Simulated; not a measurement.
The numbers below are computed, except where a source is named.
Ac2+, 87 electrons, occupied as [Rn] 7s1. Code: a radial shooting solver on a logarithmic mesh with Libxc functionals. Model: scalar-relativistic Kohn-Sham, RPBE, spin-polarised, spherical densities, point nucleus; open shells are filled with parallel spins first (spin-orbit coupling, left out, can overturn this in heavy ions).

Unscreened Slater integrals over Kohn-Sham orbitals (hartree). They are taken over the spin-up orbitals.

integral      value
F0(7s,7s)   0.24300
F0(7s,6p)   0.29215
G1(7s,6p)  0.032674
F0(7s,6s)   0.30024
G0(7s,6s)  0.014739
F0(7s,5d)   0.31468
G2(7s,5d)  0.013611
F0(6p,6p)   0.46235
F2(6p,6p)   0.25360
F0(6p,6s)   0.50343
G1(6p,6s)   0.31609
F0(6p,5d)   0.56322
F2(6p,5d)   0.18870
G1(6p,5d)  0.058953
G3(6p,5d)  0.055297
F0(6s,6s)   0.56388
F0(6s,5d)   0.66322
G2(6s,5d)   0.11978
F0(5d,5d)   0.93650
F2(5d,5d)   0.49680
F4(5d,5d)   0.33741

Timing: the run behind this took 0.4 s of wall time on one thread (processor not recorded).
